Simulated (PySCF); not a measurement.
Choosing a molecule for a target property.

Each SMILES stands for a single optimised conformer of the isolated species, non-relativistic unless stated; the electronic structure was computed with PySCF and density fitting.

The conformers computed, where there is a choice (atom-mapped SMILES and torsion angles):
- `[CH2:1]=[N:2][SiH2:3][N:4]([CH3:5])[C:6]([CH3:7])=[O:8]`: C1–N2–Si3–N4 125°, N2–Si3–N4–C5 110°, Si3–N4–C6–C7 180°
- `[CH:1]#[C:2][C@H:3]([C:4]#[N:5])[CH2:6][CH2:7][NH2:8]`: C2–C3–C6–C7 -172°, C3–C6–C7–N8 60°, H–N8–C7–C6 69°, H–N8–C7–C6 -172°
- `[CH3:1][O:2][c:3]1[p:4][c:5]([C:6]#[N:7])[cH:8][s:9]1`: C1–O2–C3–P4 0°
- `[CH2:1]=[CH:2][c:3]1[n:4][cH:5][cH:6][n:7]1[CH3:8]`: C1–C2–C3–N4 0°
- `[N:1]#[C:2][SiH2:3][CH2:4][C@@H:5]([SiH3:6])[Cl:7]`: C2–Si3–C4–C5 -51°, Si3–C4–C5–Si6 -177°
- `[N:1]#[C:2][SiH2:3][SiH2:4][SiH:5]([Cl:6])[Cl:7]`: C2–Si3–Si4–Si5 82°, Si3–Si4–Si5–Cl6 56°
- `[CH2:1]=[CH:2][C:3]([CH:4]=[CH2:5])=[N:6][N:7]=[CH2:8]`: C1–C2–C3–C4 -175°, C2–C3–C4–C5 12°, C3–N6–N7–C8 104°
- `[CH2:1]=[CH:2]/[CH:3]=[N:4]\[N:5]=[CH:6]\[CH:7]=[CH2:8]`: C1–C2–C3–N4 -178°, C3–N4–N5–C6 105°, N5–C6–C7–C8 178°

The conformers of `C[C@@H]1CC=C[CH+]C1` aren't listed.

Question: Wanted: lowest triplet excitation (Tamm–Dancoff) between 5 eV and 5.8 eV (TDA CAM-B3LYP/def2-SVPD) and lowest singlet excitation above 4.8 eV (TDDFT CAM-B3LYP/def2-SVPD), at GFN2-xTB geometries. Which candidate meets both?
A. `C=Cc1nccn1C`
B. `N(=C)[SiH2]N(C(=O)C)C`
C. `COC1=PC(C#N)=CS1`
D. `N#C[C@@H](C#C)CCN`
E. `N#C[SiH2]C[C@@H]([SiH3])Cl`
F. `C#C[SiH]1CC1`

Answer: D. Computed values:
```csv
species,lowest triplet excitation (Tamm–Dancoff),lowest singlet excitation
COC1=PC(C#N)=CS1,3.01 eV,4.65 eV
C=Cc1nccn1C,3.14 eV,4.94 eV
N(=C)[SiH2]N(C(=O)C)C,3.47 eV,4.07 eV
C#C[SiH]1CC1,4.46 eV,5.55 eV
N#C[C@@H](C#C)CCN,5.49 eV,6.51 eV
N#C[SiH2]C[C@@H]([SiH3])Cl,6.01 eV,6.76 eV
```

Question: Wanted: HOMO energy between -8.6 eV and -8 eV (CAM-B3LYP/def2-SVPD) and HOMO–LUMO gap above 7.6 eV (CAM-B3LYP/def2-SVPD), at GFN2-xTB geometries. Which candidate meets both?
A. `C=C/C=N\N=C\C=C`
B. `C#C[C@H](C#N)CCN`
C. `C(N([SiH2]N=C)C)(C)=O`
D. `C[C@@H]1CC=C[CH+]C1`
E. `C=CC(C=C)=NN=C`
F. `N#C[SiH2][SiH2][SiH](Cl)Cl`
G. `Cc1ccnnc1C`

Answer: C. Computed values:
```
                   species  HOMO energy  HOMO–LUMO gap
       C[C@@H]1CC=C[CH+]C1    -14.75 eV        7.17 eV
N#C[SiH2][SiH2][SiH](Cl)Cl     -9.95 eV        9.49 eV
          C#C[C@H](C#N)CCN     -8.86 eV        9.90 eV
     C(N([SiH2]N=C)C)(C)=O     -8.27 eV        8.72 eV
                Cc1ccnnc1C     -7.86 eV        7.82 eV
           C=C/C=N\N=C\C=C     -7.68 eV        7.35 eV
            C=CC(C=C)=NN=C     -7.43 eV        6.86 eV
```

Question: Wanted: static isotropic polarisability between 96 au and 120 au (CAM-B3LYP/def2-SVPD) and electronic spatial extent ⟨r²⟩ about the centre of nuclear charge above 1600 bohr² (CAM-B3LYP/def2-SVPD), at GFN2-xTB geometries. Which candidate meets both?
A. `C=N[SiH2]N(C)C(C)=O`
B. `C=C/C=N\N=C\C=C`
C. `C#C[SiH]1CC1`
D. `COc1pc(C#N)cs1`
E. `N#C[SiH2][SiH2][SiH](Cl)Cl`
F. `C#C[C@H](C#N)CCN`
G. `C=CC(C=C)=NN=C`

Answer: D. Computed values:
```csv
species,static isotropic polarisability,electronic spatial extent ⟨r²⟩ about the centre of nuclear charge
C#C[SiH]1CC1,72.3 au,595 bohr²
C#C[C@H](C#N)CCN,80.0 au,1106 bohr²
C=N[SiH2]N(C)C(C)=O,90.6 au,1248 bohr²
C=CC(C=C)=NN=C,102.0 au,1123 bohr²
COc1pc(C#N)cs1,109.5 au,1664 bohr²
C=C/C=N\N=C\C=C,112.3 au,1526 bohr²
N#C[SiH2][SiH2][SiH](Cl)Cl,122.5 au,2224 bohr²
```

Question: Wanted: smallest rotational constant below 0.6 GHz (GFN2-xTB) and dipole moment above 4.2 D (CAM-B3LYP/def2-SVPD), at GFN2-xTB geometries. Which candidate meets both?
A. `C#C[C@H](C#N)CCN`
B. `C#C[SiH]1CC1`
C. `C=N[SiH2]N(C)C(C)=O`
D. `COc1pc(C#N)cs1`
E. `N#C[SiH2][SiH2][SiH](Cl)Cl`
F. `C=C/C=N\N=C\C=C`
G. `c1nc(n(C)c1)C=C`

Answer: E. Computed values:
```
                   species  smallest rotational constant  dipole moment
N#C[SiH2][SiH2][SiH](Cl)Cl                     0.510 GHz         4.41 D
            COc1pc(C#N)cs1                     0.634 GHz         4.99 D
           C=C/C=N\N=C\C=C                     0.739 GHz         1.73 D
       C=N[SiH2]N(C)C(C)=O                     1.016 GHz         2.10 D
          C#C[C@H](C#N)CCN                     1.081 GHz         4.69 D
           c1nc(n(C)c1)C=C                     1.293 GHz         3.91 D
              C#C[SiH]1CC1                     2.254 GHz         0.22 D
```

Timing: 11 timed runs behind this (TDDFT CAM-B3LYP/def2-SVPD; inputs of 11 to 18 atoms) needed 15 s to 3 min of wall time each (median 69 s), on one thread of various Arm Neoverse and Intel Xeon processors (where recorded). Some hosts were shared, so the times are rough.
